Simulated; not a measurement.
The same ligand exchange along the group B, Al, In.

Isolated molecules relaxed with PBE0-D4/def2-TZVP; ΔE leaves out vibrations. CBS: MP2 limit from def2 TZ/QZ plus the TZ coupled-cluster correction, frozen cores. This one scheme is used for every species. def2 core potentials past Kr. For Br, In outer-core shells are correlated without core-valence functions, which leaves a few kJ/mol of doubt a bond. Scalar relativity is left out up to krypton. Each species was taken in one conformer, which may not be the lowest.

Question: Order these by ΔE at CCSD(T)/CBS, lowest first. (Estimate.)
A. `[CH3][In]([NH2])[Br]` + HCl → `[CH3][In]([Cl])[Br]` + NH₃
B. `[CH3][Al]([NH2])[Br]` + HCl → `[CH3][Al]([Cl])[Br]` + NH₃
C. `CB(N)Br` + HCl → `CB(Cl)Br` + NH₃

Answer: A (-105.4 kJ/mol), B (-69.6 kJ/mol), C (+43.5 kJ/mol).

Largest T1 diagnostic: 0.012, for `[CH3][In]([NH2])[Br]`.

Wall times of runs on species here: PBE0-D4/def2-TZVP vibrational analysis (8 runs), 1.5 s to 3.6 min each. They ran on 2 to 4 threads of various AMD EPYC and Intel Xeon processors (where recorded). Some shared hosts; development build.
